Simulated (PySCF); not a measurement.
## Two-component Hartree-Fock for Fr⁷⁰⁺ (francium, charge +70)

Start: [Ne] 3s2 3p5; 3p1/2 filled at m_j = -1/2, +1/2; 3p3/2 filled at m_j = -1/2, +1/2, +3/2. Calculated with PySCF 2.14 in an uncontracted even-tempered set (17 s from 25 bohr⁻², ratio 2.4; 15 p from 33 bohr⁻², ratio 2.4; 4 d from 120 bohr⁻², ratio 2.6; 4 f from 170 bohr⁻², ratio 2.6): generalised Hartree-Fock with the X2C-1e Hamiltonian and a Gaussian nucleus; one run each with spin-orbit coupling (SO) switched off, then screened by Boettger's factors.

```
spinor shell  electrons  ε, spin-free (eV)  ε, screened SO (eV)  weight of nominal j (screened SO)  rms radius, screened SO (bohr)
       1s1/2          2          -107727.8            -107669.1                              1.000                          0.0166
       2s1/2          2           -24556.6             -24536.9                              1.000                          0.0665
       2p1/2          2           -21701.2             -23864.9                              1.000                          0.0558
       3s1/2          2            -9706.5              -9699.9                              1.000                           0.161
       3p1/2          2            -8871.2              -9436.2                              1.000                           0.152
       3p3/2          3            -8871.2              -8654.0                              1.000                           0.166
```

Task: Where does 2p3/2 lie, and what is the 2p spin-orbit splitting (screened SO)?

Result: At -20894.1 eV, 2970.8 eV above 2p1/2.

```json
{"quantity": "E (hartree)", "spin-free": "-18361.98719", "screened SO": "-18424.62134"}
{"quantity": "M_J", "spin-free": "3/2", "screened SO": "3/2"}
{"quantity": "⟨J²⟩", "spin-free": "3.750", "screened SO": "3.750"}
{"quantity": "⟨L²⟩", "spin-free": "2.000", "screened SO": "2.097"}
{"quantity": "⟨S²⟩", "spin-free": "0.750", "screened SO": "0.847"}
```

Each row is a mean over spinors that exchange with the open shell spreads, by up to 34.523 eV (3s1/2).

Breit and QED terms are absent; they matter most for the inner s and p1/2 levels.

Densities and radii are taken from the X2C orbitals without a picture-change correction, which distorts them close to the nucleus.

Without spin-orbit coupling the j labels of p, d and f shells carry no meaning; the spin-free column gives the mean over the occupied spinors of each nl shell.

Two timed runs behind this took 5.3 s of wall time each, on one thread of Arm Neoverse N1. The hosts were shared with other jobs. Work shared with other runs, such as the integrals, isn't counted.
